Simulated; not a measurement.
Reactions of BH8NSi2 (`B[SiH2]N[SiH3]`).

Computed with an electronic-structure code on PBE0-D4/def2-TZVP structures; ΔE is electronic, products minus reactants. CCSD(T)/CBS adds triple-zeta CCSD(T) − MP2 to the extrapolated MP2 energy (def2 sets, frozen cores). This one scheme is used for every species. Elements past krypton have def2 core potentials. For Ge, Hf outer-core shells are correlated without core-valence functions, which leaves a few kJ/mol of doubt a bond. Scalar relativity is left out up to krypton. One conformer a species, not always the lowest. Close contacts that the SMILES don't draw, and that count in the energies: O···B 1.66 Å in `BC(O)O`; B···O 1.72 Å in `BOC(B)O`; H···Al 1.92 Å in `B[S][Al]([F])[F]`.

(1) Order these by ΔE at CCSD(T)/CBS, lowest first. (Best estimate.)
A. `B[SiH2]N[SiH3]` + `[OH][GeH2][SiH3]` → `[OH][GeH2][SiH2][SiH3]` + `B[SiH2]N`
B. `B[SiH2]N[SiH3]` + `OBF` → `B[SiH2]OBF` + `N[SiH3]`
C. `B[SiH2]N[SiH3]` + `N[SiH]1CN1` → `BN[SiH]1CN1` + `[SiH3]N[SiH3]`
D. `B[SiH2]N[SiH3]` + `C[SiH](O)S` → `C[SiH](S)O[SiH3]` + `B[SiH2]N`
E. `B[SiH2]N[SiH3]` + `[OH][Hf]([Cl])([Cl])[Cl]` → `[SiH3][O][Hf]([Cl])([Cl])[Cl]` + `B[SiH2]N`
F. `B[SiH2]N[SiH3]` + `[F][Al]([F])[SH]` → `B[S][Al]([F])[F]` + `[SiH3]N[SiH3]`
G. `B[SiH2]N[SiH3]` + `BC(O)O` → `BOC(B)O` + `[SiH3]N[SiH3]`

Largest T1 diagnostic: 0.015, for `B[S][Al]([F])[F]`.

Results:

(1) C (-1.69 eV), G (-1.52 eV), F (-1.27 eV), E (-0.59 eV), D (-0.50 eV), B (-0.31 eV), A (+0.47 eV).

Wall times of runs on species here (5 to 13 atoms): PBE0-D4/def2-TZVP relaxation (18 runs), 4 s to 6.5 min each on 2 to 4 threads, plus one NVIDIA H100 GPU for one of the runs; PBE0-D4/def2-TZVP vibrational analysis (16 runs), 15 s to 3.4 min each on 2 to 4 threads, plus one NVIDIA H100 GPU for one of the runs. They ran on various AMD EPYC, Arm Neoverse and Intel Xeon processors (where recorded). Some hosts and some GPUs were shared, and the program was a development build.
